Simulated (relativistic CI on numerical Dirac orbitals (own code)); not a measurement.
Md³⁺: computed level list

Computed by Dirac-Coulomb-Breit CI, separate exchange-only KLI orbitals for each configuration, model QED, valence Slater integrals scaled by 0.8 (own radial code, finite nucleus).

Configuration list (outside the closed core [Rn]): 5f¹².

The lowest level is 5f¹² ³H6, with 97 % of that term; Hund's rules for 5f¹² give ³H with J = 6, in agreement.

```
No.  Configuration  Term  J  E (eV)    %  Lifetime (s)
  1           5f¹²    ³H  6  0.0000   97              
  2           5f¹²    ³F  4  0.4225   60      9.50e+04
  3           5f¹²    ¹D  2  1.6791   48      1.89e+02
  4           5f¹²    ³H  5  1.8849  100      1.08e-02
  5           5f¹²    ³F  4  2.3403   35      2.54e-02
  6           5f¹²    ³F  3  2.4587  100      1.40e-02
  7           5f¹²    ³P  2  3.6836   55      1.50e-02
  8           5f¹²    ³P  0  3.7421   78      4.47e+00
  9           5f¹²    ³H  4  4.1611   61      6.56e-03
 10           5f¹²    ¹I  6  4.1740   97      2.49e-02
 11           5f¹²    ³P  1  4.5476  100      2.01e-02
 12           5f¹²    ¹D  2  5.5697   49      5.73e-03
 13           5f¹²    ¹S  0  8.8034   78      2.02e-03
```

Energies count from the lowest computed level; lifetimes are radiative, by E1, M1, E2, M2 decay to levels of this space only.

The mean weight of the leading LS term, summed over parents, in these 13 levels is 74 %, and that of the leading jj configuration (from the same eigenvectors) 93 %, so jj coupling describes them better and the LS labels are nominal.

One configuration and one scale for all Slater integrals: terms of lower spin can come out thousands of cm⁻¹ low, and their order can be wrong.

LS names give the leading component of a level, which can be under half, so a name can repeat, a term be missing and a line seem to break the LS rules.

Run time: the run behind this took 0.17 s (wall time) on one thread (processor not recorded).
